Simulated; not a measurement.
Results at the PBE0-D4/def2-TZVP geometry: size of the dipole moment (B3LYP/def2-TZVPP) 1.63 D; LUMO energy (ωB97M-V/def2-TZVPP) 1.40 eV; HOMO–LUMO gap (B3LYP/def2-TZVPP) 6.93 eV.

Each molecule was computed in one conformer, which needn't be the lowest.

Question: Which molecule gave them?
A. `C=CO[SiH2][SiH3]`
B. `F[SiH2]P[SiH3]`
C. `N#C[O][GaH2]`
D. `F[SiH]([SiH3])P`

Answer: B. The others give `N#C[O][GaH2]`: 5.84, -0.67, 5.29; `C=CO[SiH2][SiH3]`: 0.88, 1.36, 6.10; `F[SiH]([SiH3])P`: 1.53, 1.16, 6.52.

B3LYP here is the variant with VWN-RPA as its local correlation; programs differ in this.

Wall times of runs on species here: PBE0-D4/def2-TZVP vibrational analysis (4 runs), 67 s to 3.8 min each. They ran on 2 to 4 threads of Arm Neoverse V1 or Arm Neoverse V2. Shared hosts; development build.
